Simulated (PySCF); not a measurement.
B(H)(F)2(HOMe) (CH5BF2O), SMILES CO.FBF (of its parts, which are bonded in the computed structure), neutral, multiplicity 1.

Coordinates come from a PBE0-D3(BJ)/def2-SVP optimisation. The structure was generated by enumeration; whether it is a known compound was not checked.

These are PBE/def2-TZVP run with PySCF values and carry that method's errors.

Gas-phase values at a fixed geometry.

Computed frontier levels, gap, dipole moment and polarisability:
The highest occupied level comes out as -7.31 eV and the lowest empty level is -0.75 eV. The orbital gap is 6.56 eV. The dipole moment comes out as 0.973 e·Å and the quadrupole, principal values (traceless, Buckingham form, about the centre of nuclear charge) comes out as -6.04, 1.87, 4.17 D·Å. The mean static polarisability comes out as 36.3 bohr³ (5.37 Å³) and the polarisability, principal values is 32.8, 35.0, 41.0 bohr³.
